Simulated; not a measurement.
Input (SVWN5/def2-TZVPD):

Input:
```yaml
crystal:
  periodic: [false, false, false]
  atoms:
    - {symbol: Zr, position_ang: [-0.18613341, -0.18445184, -0.05817147]}
    - {symbol: O, position_ang: [-1.41743657, -1.40463115, -0.44298531]}
    - {symbol: Cl, position_ang: [-0.67951830, 2.11520443, -0.85612537]}
    - {symbol: Cl, position_ang: [1.78450824, -1.02019720, 1.20146309]}
basis:
  gaussian:
    orbitals: def2-TZVPD
hamiltonian:
  xc: {name: SVWN5}
total_charge: -1
magnetization: {spin_polarized: true, initial_magnetization: 1}
output: {forces: true}
```

Output:

```
Functional definition: SVWN5
integrals: 0.10 GiB planned
1065 factors; their error is unknown
mean field: 0.80 GiB planned
mean field evaluation 1: about -28280.0026 eV, gradient 3.4e1 eV
mean field evaluation 2: about -28123.1494 eV, gradient 1.5e2 eV
mean field evaluation 4: about -28282.0483 eV, gradient 2.0e1 eV
mean field evaluation 8: about -28284.3052 eV, gradient 2.9e-1 eV
mean field evaluation 16: about -28284.2997 eV, gradient 1.5e-4 eV
mean field -28284.29973242 eV, -1039.4288433793 hartree, gradient 2.3e-5 eV, S^2 0.752591; 3 other end points of the search recorded, 0 dependent functions left out
the calculation of the forces begins
reference -28284.29978052 eV, -1039.4288451470 hartree; 28, 27 occupied and 144, 145 virtual orbitals, 1065 factors
Total energy: -28284.29978052 eV, -1039.4288451470 hartree
Atom 0 at    -0.186133    -0.184452    -0.058171 Å, force     0.107848     0.106873     0.033705 eV/Å
Atom 1 at    -1.417437    -1.404631    -0.442985 Å, force     0.288936     0.286326     0.090300 eV/Å
Atom 2 at    -0.679518     2.115204    -0.856125 Å, force     0.070077    -0.538218     0.162183 eV/Å
Atom 3 at     1.784508    -1.020197     1.201463 Å, force    -0.466861     0.145019    -0.286188 eV/Å
Dipole moment:     0.229878     0.227801     0.071843 e Å
```

The spin state was set by rule; other spins were not relaxed.
